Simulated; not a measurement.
The numbers below are computed, except where a source is named.
Task: The mean radii <r> (bohr) of the occupied orbitals of an atom or ion are listed with their occupations. Level of theory: scalar-relativistic Kohn-Sham, BLYP, spin-polarised, spherical densities, finite nucleus; Fermi nuclear charge, rms radius of each element as measured or else 0.836 A^(1/3) + 0.57 fm (a radial shooting solver on a logarithmic mesh with Libxc functionals).

| orbital | occ. | <r> |
|---|---|---|
| 1s down | 1 | 0.01529 |
| 1s up | 1 | 0.01529 |
| 2s up | 1 | 0.06431 |
| 2s down | 1 | 0.06431 |
| 2p up | 3 | 0.05882 |
| 2p down | 3 | 0.05882 |
| 3s up | 1 | 0.1656 |
| 3s down | 1 | 0.1654 |
| 3p up | 3 | 0.1680 |
| 3p down | 3 | 0.1678 |
| 3d up | 5 | 0.1523 |
| 3d down | 5 | 0.1521 |
| 4s up | 1 | 0.3518 |
| 4s down | 1 | 0.3524 |
| 4p up | 3 | 0.3713 |
| 4p down | 3 | 0.3720 |
| 4d up | 5 | 0.3786 |
| 4d down | 5 | 0.3796 |
| 4f up | 7 | 0.3629 |
| 5d up | 1 | 0.7376 |

Name the element and its charge. Open shells, if any, are filled with parallel spins first.

Result: Z = 85, astatine, charge +31: At31+ in [Kr] 4d10 4f7 5d1. The 1s radius gives Z: for a bare nucleus <r> = (2 gamma + 1)/(2Z) with gamma = sqrt(1 - (Z/c)^2), 0.01511 bohr for Z = 85, and screening makes it slightly larger (0.01529 here). The occupations add up to 54, and the charge is Z minus that.

Cost: the calculation behind this needed 0.2 s (wall time) on one thread (processor not recorded).
